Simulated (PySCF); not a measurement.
## Spin-rotation constants: `CC#[N]->[Be]([Br])([Br])<-[N]#CC`, C4H6BeBr2N2

Cartesian coordinates in Å; atom numbers follow the order of the lines, from 1:
```xyz
15

Be    0.4071   -0.0350    0.9192
Br   -1.0138   -0.5664    2.3655
Br    2.4498    0.4115    1.0141
N    -0.3122    1.3511    0.1100
C    -0.6665    2.4406    0.1043
C    -1.1067    3.7913    0.1152
H    -0.3199    4.4183    0.5365
H    -2.0036    3.8710    0.7306
H    -1.3284    4.1186   -0.9006
N     0.3018   -1.3222   -0.2799
C     0.4886   -2.4093   -0.5906
C     0.7283   -3.7588   -0.9630
H     1.7353   -4.0387   -0.6512
H     0.6384   -3.8687   -2.0434
H     0.0018   -4.4032   -0.4667
```

Method: PySCF, GIAO KT1/def2-SVP magnetisability, rotational g tensor and spin-rotation constants, non-relativistic, gas phase. Geometry: GFN2-xTB.

The calculation is non-relativistic, which matters for the atoms heavier than Zn.

Task: Give the nuclear spin-rotation constants along the inertial axes (H = +C I·J) beside the isotropic shieldings.

Result: Rotational constants 0.6069, 0.5415, 0.3972 GHz. A star marks the isotopologue with that one atom substituted, in its own axes.
```
atom  isotope  Caa (kHz)  Cbb (kHz)  Ccc (kHz)  mean (kHz)  σ (ppm)
 Be1      9Be     -0.025     -0.011     -0.015      -0.017    111.5
 Br2     79Br      0.531      0.352      0.361       0.415   2592.0
 Br3     79Br      0.523      0.326      0.360       0.403   2606.0
  N4      14N      0.009      0.090      0.069       0.056     57.1
  H7       1H     -0.055     -0.027     -0.027      -0.037     29.6
  H8       1H     -0.054     -0.006     -0.044      -0.035     29.7
  H9       1H     -0.066     -0.060      0.002      -0.042     29.9
 N10      14N      0.009      0.090      0.069       0.056     56.7
 H13       1H     -0.048     -0.034     -0.026      -0.036     29.6
 H14       1H     -0.065     -0.060      0.001      -0.041     29.9
 H15       1H     -0.062      0.001     -0.044      -0.035     29.7
  C5     13C*      0.058      0.200      0.137       0.131     83.0
  C6     13C*      0.055      0.052      0.039       0.048    197.6
```
For the geometry as given, no vibrational averaging.

Cost: the PySCF run behind this (15 atoms in its input) took 83 s of wall time on one thread of Arm Neoverse N1, with a peak memory of 0.76 GiB. The host was shared with other jobs, which can slow a run.
